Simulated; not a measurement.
Results of a calculation; reference values are marked as such.
All-electron atom: Rf XC in [Ne] 3s2 3p3. Level of theory: scalar-relativistic Kohn-Sham, PBE, spin-polarised, spherical densities, finite nucleus; open shells are filled with parallel spins first (spin-orbit coupling, left out, can overturn this in heavy ions); Fermi nuclear charge, rms radius 5.95 fm (estimated from 0.836 A^(1/3) + 0.57 fm) (a radial shooting solver on a logarithmic mesh with Libxc functionals).

Radial electron density D(r) = 4 pi r^2 rho(r):

r (bohr),D(r) (e/bohr),spin D(r)
0.001395,61.59,0.00853
0.001731,76.08,0.0190
0.002131,91.68,0.0388
0.002645,108.9,0.0782
0.003256,125.3,0.150
0.004042,140.4,0.286
0.005016,151.4,0.535
0.006176,156.0,0.955
0.007665,153.4,1.69
0.009437,144.8,2.81
0.01171,133.5,4.55
0.01454,127.0,6.89
0.0179,132.1,9.43
0.02221,151.2,11.6
0.02735,174.8,11.9
0.03394,186.8,9.17
0.04212,169.5,3.92
0.05186,127.6,0.0930
0.06437,82.92,3.14
0.07925,62.05,14.6
0.09836,59.97,27.7
0.1221,52.89,29.9
0.1503,32.55,20.0
0.1865,11.88,7.81
0.2297,2.530,1.78
0.285,0.2491,0.188
0.3538,0.01021,0.00826

D(r) has 3 maxima, at r = 0.00638, 0.0337, 0.0968 bohr, and minima at 0.0149, 0.0908 bohr, inside which lie 1.87, 10.87 electrons.

Run time: the calculation behind this took 0.17 s of wall time on one thread (processor not recorded).
